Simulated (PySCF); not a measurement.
C$_{3}$H$_{10}$BNS, singlet, at a GFN2-xTB geometry; PBE/6-31G, IEF-PCM(acetonitrile) (PySCF).

PySCF was given this input:
```python
from pyscf import gto, scf, dft, solvent

mol = gto.M(
    atom='''
B    -0.437613   -0.197474    0.880515
H    -0.831964   -0.416715    1.961779
N     0.213135    1.004705    0.638927
C     0.581416    1.889571    1.725114
C     0.592993    1.567226   -0.638967
H     1.663259    2.055856    1.725913
H     0.085736    2.859177    1.614164
H     0.293568    1.453915    2.677070
H     0.303199    2.621726   -0.672079
H     1.676317    1.510684   -0.793903
H     0.085971    1.053872   -1.448449
S    -0.811416   -1.547316   -0.260748
C     0.302946   -1.459585   -1.715819
H    -0.142618   -0.861424   -2.505305
H     0.412413   -2.482542   -2.062488
H     1.268765   -1.066329   -1.421759
''',
    basis='6-31g',
    charge=0,
    spin=0,
    verbose=4,
)

mf = dft.RKS(mol)
mf.xc = 'pbe'
mf = mf.PCM()
mf.with_solvent.method = 'IEF-PCM'
mf.with_solvent.eps = 35.688
mf.with_solvent.lebedev_order = 11
mf.kernel()
```

It wrote (shortened):

```
PySCF version 2.14.0

[INPUT] verbose = 4
[INPUT] num. atoms = 16
[INPUT] num. electrons = 56
[INPUT] charge = 0
[INPUT] spin (= nelec alpha-beta = 2S) = 0
[INPUT] symmetry False subgroup None
[INPUT] Mole.unit = angstrom
[INPUT] Symbol           X                Y                Z      unit          X                Y                Z       unit  Magmom
[INPUT]  1 B     -0.437613000000  -0.197474000000   0.880515000000 AA   -0.826968718549  -0.373171776722   1.663932198571 Bohr   0.0
[INPUT]  2 H     -0.831964000000  -0.416715000000   1.961779000000 AA   -1.572184105498  -0.787477221998   3.707225026923 Bohr   0.0
[INPUT]  3 N      0.213135000000   1.004705000000   0.638927000000 AA    0.402766777559   1.898617285981   1.207397043590 Bohr   0.0
[INPUT]  4 C      0.581416000000   1.889571000000   1.725114000000 AA    1.098717004440   3.570771682921   3.259992993653 Bohr   0.0
[INPUT]  5 C      0.592993000000   1.567226000000  -0.638967000000 AA    1.120594363784   2.961627915298  -1.207472632635 Bohr   0.0
[INPUT]  6 H      1.663259000000   2.055856000000   1.725913000000 AA    3.143103984218   3.885004791544   3.261502884826 Bohr   0.0
[INPUT]  7 H      0.085736000000   2.859177000000   1.614164000000 AA    0.162017559016   5.403061471656   3.050327880132 Bohr   0.0
[INPUT]  8 H      0.293568000000   1.453915000000   2.677070000000 AA    0.554763118936   2.747501158397   5.058929116289 Bohr   0.0
[INPUT]  9 H      0.303199000000   2.621726000000  -0.672079000000 AA    0.572963071242   4.954344113651  -1.270045244072 Bohr   0.0
[INPUT] 10 H      1.676317000000   1.510684000000  -0.793903000000 AA    3.167780027953   2.854779020762  -1.500259239471 Bohr   0.0
[INPUT] 11 H      0.085971000000   1.053872000000  -1.448449000000 AA    0.162461644655   1.991529450348  -2.737171915400 Bohr   0.0
[INPUT] 12 S     -0.811416000000  -1.547316000000  -0.260748000000 AA   -1.533354013090  -2.924003468158  -0.492742307528 Bohr   0.0
[INPUT] 13 C      0.302946000000  -1.459585000000  -1.715819000000 AA    0.572484970532  -2.758215905523  -3.242427989325 Bohr   0.0
[INPUT] 14 H     -0.142618000000  -0.861424000000  -2.505305000000 AA   -0.269508960433  -1.627855437127  -4.734340308503 Bohr   0.0
[INPUT] 15 H      0.412413000000  -2.482542000000  -2.062488000000 AA    0.779347620210  -4.691324472730  -3.897537455202 Bohr   0.0
[INPUT] 16 H      1.268765000000  -1.066329000000  -1.421759000000 AA    2.397618366434  -2.015069768681  -2.686735125135 Bohr   0.0

nuclear repulsion = 289.473567443853
number of shells = 52
number of NR pGTOs = 196
number of NR cGTOs = 78
basis = 6-31g
ecp = {}

******** <class 'pyscf.solvent._attach_solvent.PCMRKS'> ********
method = PCMRKS
initial guess = minao
damping factor = 0
level_shift factor = 0
DIIS = <class 'pyscf.scf.diis.CDIIS'>
diis_start_cycle = 1
diis_space = 8
diis_damp = 0
SCF conv_tol = 1e-09
SCF conv_tol_grad = None
SCF max_cycles = 50
direct_scf = True
direct_scf_tol = 1e-13
XC library pyscf.dft.libxc version 7.1.2
    S. Lehtola, C. Steigemann, M. J. T. Oliveira, and M. A. L. Marques,  SoftwareX 7, 1–5 (2018)
XC functionals = pbe
    J. P. Perdew, K. Burke, and M. Ernzerhof,  Phys. Rev. Lett. 77, 3865 (1996)
    J. P. Perdew, K. Burke, and M. Ernzerhof,  Phys. Rev. Lett. 78, 1396 (1997)
    J. P. Perdew, K. Burke, and M. Ernzerhof,  Phys. Rev. Lett. 77, 3865 (1996)
    J. P. Perdew, K. Burke, and M. Ernzerhof,  Phys. Rev. Lett. 78, 1396 (1997)
radial grids:
    Treutler-Ahlrichs [JCP 102, 346 (1995); DOI:10.1063/1.469408] (M4) radial grids

becke partition: Becke, JCP 88, 2547 (1988); DOI:10.1063/1.454033
pruning grids: <function nwchem_prune>
grids dens level: 3
symmetrized grids: False
atomic radii adjust function: <function treutler_atomic_radii_adjust>
small_rho_cutoff = 0
******** <class 'pyscf.solvent.pcm.PCM'> (In testing) ********

WARN: PCM is an experimental feature. It is still in testing.
Features and APIs may be changed in the future.

lebedev_order = 11 (50 grids per sphere)
eps = 35.688
frozen = False
Set gradient conv threshold to 3.16228e-05
Initial guess from minao.
tot grids = 187264
PCM E_diel = -0.000576264644639569
Solvent Energy = -0.000576264644639569
init E= -597.948945808106
  HOMO = -0.253502081319764  LUMO = -0.0676478249028871  gap/eV = 5.05735
PCM E_diel = -0.0119438479303469
Solvent Energy = -0.0119438479303469
cycle= 1 E= -597.584718339453  delta_E= 0.364  |g|= 0.413  |ddm|= 3.66
  HOMO = -0.13770160495789  LUMO = 0.0390671795333783  gap/eV = 4.81012
PCM E_diel = -0.0107482508444933
Solvent Energy = -0.0107482508444933
cycle= 2 E= -597.551665972405  delta_E= 0.0331  |g|= 0.555  |ddm|= 1.15
  HOMO = -0.18592202856114  LUMO = -0.0020777738630462  gap/eV = 5.00266
PCM E_diel = -0.00766572148485651
Solvent Energy = -0.00766572148485651
cycle= 3 E= -597.633544726773  delta_E= -0.0819  |g|= 0.126  |ddm|= 0.687
  HOMO = -0.187253004356507  LUMO = -0.00636092227150287  gap/eV = 4.92232
PCM E_diel = -0.0095646344504335
Solvent Energy = -0.0095646344504335
cycle= 4 E= -597.637658665472  delta_E= -0.00411  |g|= 0.0343  |ddm|= 0.163
  HOMO = -0.18895942252713  LUMO = -0.00734201459820993  gap/eV = 4.94206
PCM E_diel = -0.00953656483876
Solvent Energy = -0.00953656483876
cycle= 5 E= -597.637896967061  delta_E= -0.000238  |g|= 0.0105  |ddm|= 0.0363
  HOMO = -0.187990385908488  LUMO = -0.0063799903531514  gap/eV = 4.94187
PCM E_diel = -0.0093812015284907
Solvent Energy = -0.0093812015284907
cycle= 6 E= -597.637928868456  delta_E= -3.19e-05  |g|= 0.00177  |ddm|= 0.0162
  HOMO = -0.188119710380884  LUMO = -0.00646727233341293  gap/eV = 4.94301
PCM E_diel = -0.0093843529071333
Solvent Energy = -0.0093843529071333
cycle= 7 E= -597.637929636892  delta_E= -7.68e-07  |g|= 0.000806  |ddm|= 0.00271
  HOMO = -0.188144220961023  LUMO = -0.00650271444320727  gap/eV = 4.94272
PCM E_diel = -0.00938618741357638
Solvent Energy = -0.00938618741357638
cycle= 8 E= -597.637929816338  delta_E= -1.79e-07  |g|= 5.78e-05  |ddm|= 0.000877
  HOMO = -0.188143395185329  LUMO = -0.00650080809893683  gap/eV = 4.94275
PCM E_diel = -0.00938707354884572
Solvent Energy = -0.00938707354884572
cycle= 9 E= -597.637929817436  delta_E= -1.1e-09  |g|= 1.09e-05  |ddm|= 0.000116
  HOMO = -0.188142903489078  LUMO = -0.00650155556813536  gap/eV = 4.94271
PCM E_diel = -0.00938696930646009
Solvent Energy = -0.00938696930646009
cycle= 10 E= -597.637929817465  delta_E= -2.89e-11  |g|= 6.16e-06  |ddm|= 2.44e-05
  HOMO = -0.188143430452316  LUMO = -0.00650089995500513  gap/eV = 4.94275
PCM E_diel = -0.00938698558317825
Solvent Energy = -0.00938698558317825
Extra cycle  E= -597.637929817449  delta_E= 1.61e-11  |g|= 9.1e-06  |ddm|= 2.33e-05
converged SCF energy = -597.637929817449
```
